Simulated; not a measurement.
Sm24+, 38 electrons, occupied as [Kr] 4d2. All-electron calculation, scalar-relativistic Kohn-Sham, exchange-only B88, spin-unpolarised, spherical densities, point nucleus. Program: a radial shooting solver on a logarithmic mesh with Libxc functionals.

X-ray form factor f0, the Fourier transform of the density (f0(0) = 38):

sin(theta)/lambda (1/angstrom)  f0 (electrons)
0.05                                    37.913
0.1                                     37.655
0.15                                    37.232
0.2                                     36.654
0.25                                    35.936
0.3                                     35.095
0.4                                     33.122
0.5                                     30.899
0.6                                     28.586
0.8                                     24.198
1                                       20.586
1.25                                    17.239
1.5                                     14.752
2                                       10.856

The calculation behind this took 0.13 s of wall time on one thread (processor not recorded).
